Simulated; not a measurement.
Values are calculated unless marked as measured or tabulated.
Task: Species: At+. Configuration: [Hg] 6p2 7p2 (not the ground configuration). Code: a radial shooting solver on a logarithmic mesh with Libxc functionals. Model: scalar-relativistic Kohn-Sham, r2SCAN, spin-unpolarised, spherical densities, finite nucleus; meta-GGA in the generalised Kohn-Sham scheme; Fermi nuclear charge, rms radius 5.5391 fm. Some entries of the table are withheld. Estimate them.

| orbital | occ. | eigenvalue (hartree) | r(max) (bohr) | <1/r> (bohr^-1) |
|---|---|---|---|---|
| 1s | 2 | -3527.631 | 0.009301 | 107.2 |
| 2s | 2 | -641.3165 | 0.05431 | 25.23 |
| 2p | 6 | -545.6128 | 0.04555 | (1) |
| 3s | 2 | -157.4897 | 0.1531 | 9.353 |
| 3p | 6 | -130.2268 | 0.1540 | (2) |
| 3d | 10 | -103.5928 | 0.1258 | 7.832 |
| 4s | 2 | -37.92208 | 0.3434 | 4.038 |
| 4p | 6 | -28.95718 | 0.3633 | 3.615 |
| 4d | 10 | -18.91146 | 0.3683 | 3.256 |
| 4f | 14 | -7.94193 | 0.3284 | 2.882 |
| 5s | 2 | -7.68734 | 0.7372 | 1.733 |
| 5p | 6 | -5.10552 | 0.8196 | (3) |
| 5d | 10 | (4) | 0.9626 | 1.177 |
| 6s | 2 | -1.36291 | 1.685 | 0.6959 |
| 6p | 2 | -0.80272 | 2.027 | 0.5581 |
| 7p | 2 | (5) | 5.226 | 0.2204 |

Result: 
(1) 2p <1/r> (bohr^-1): 21.86
(2) 3p <1/r> (bohr^-1): 8.382
(3) 5p <1/r> (bohr^-1): 1.495
(4) 5d eigenvalue (hartree): -2.19715
(5) 7p eigenvalue (hartree): -0.22188

The calculation behind this took 0.16 s of wall time on one thread of Intel Xeon Platinum 8488C. The host was shared, so the time is rough.
